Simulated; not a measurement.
Reactions of C2H7FN2Si, SMILES `C=NC(F)[SiH2]N`.

Isolated molecules relaxed with PBE0-D4/def2-TZVP; ΔE leaves out vibrations. CCSD(T)/CBS adds triple-zeta CCSD(T) − MP2 to the extrapolated MP2 energy (def2 sets, frozen cores). This one scheme is used for every species. DFT in def2-TZVPP. B3LYP here is the variant with VWN-RPA as its local correlation; programs differ in this. One conformer a species, not always the lowest.

```
                                                              reaction  B3LYP-D4 (kJ/mol)  HF/CBS(def2) (kJ/mol)  CCSD(T)/CBS(def2) (kJ/mol)
`C=NC(F)[SiH2]N` + `[OH][AlH][Cl]` → `N[SiH2][Al]([OH])[Cl]` + `C=NCF`                 -5                     -9                          -6
                     `C=NC(F)[SiH2]N` + `OCO` → `N[SiH2]OCO` + `C=NCF`               -111                   -138                        -114
`C=NC(F)[SiH2]N` + `F[SiH2][SiH3]` → `N[SiH2][SiH](F)[SiH3]` + `C=NCF`                 -2                     -1                          -2
                   `C=NC(F)[SiH2]N` + `C=CS` → `C=CS[SiH2]N` + `C=NCF`                -75                    -85                         -80
                    `C=NC(F)[SiH2]N` + CH₃OH → `C=NC(F)OC` + `N[SiH3]`                 30                      4                          28
```

Largest T1 diagnostic: 0.013, for `N[SiH2][SiH](F)[SiH3]`.

Wall-clock times of runs on species here (5 to 13 atoms): PBE0-D4/def2-TZVPP single point (13 runs), 0.6 to 5.5 s each on 2 to 4 threads, plus one NVIDIA H100 GPU for one of the runs; PBE0-D4/def2-TZVP vibrational analysis (6 runs), 15 to 68 s each on 2 to 4 threads. They ran on various AMD EPYC, Arm Neoverse and Intel Xeon processors (where recorded). Some hosts and some GPUs were shared with other jobs. The program was a development build.
